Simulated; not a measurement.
Correlation energies from several functionals, in hartree. Species: B+ [He] 2s2; Ga8+ [Ar] 3d5. All-electron calculation, non-relativistic Kohn-Sham, PBE, spin-polarised, spherical densities, point nucleus. Program: a radial shooting solver on a logarithmic mesh with Libxc functionals. Every spin shell is full or empty, so the densities are truly spherical. Functionals are evaluated on that one density, not self-consistently.

functional         B+     Ga8+
PW92         -0.25217  -2.2030
PZ           -0.25197  -2.1903
Wigner       -0.19358  -1.1601
PBE         -0.091891  -1.0910
PBEsol       -0.11270  -1.2567
LYP          -0.10693  -1.1101
P86          -0.10104  -1.2566
AM05         -0.22108  -2.0285
OP (B88)     -0.11254  -1.0880
TPSS        -0.093528  -1.0959
revTPSS     -0.098799  -1.1107
SCAN        -0.091128  -1.0764
r2SCAN      -0.091379  -1.0862
B95          -0.10625  -1.3566
Tao-Mo      -0.070574  -1.0349

Of two timed runs behind this, the shorter took 0.1 s of wall time and the longer 0.16 s, on one thread (processor not recorded).
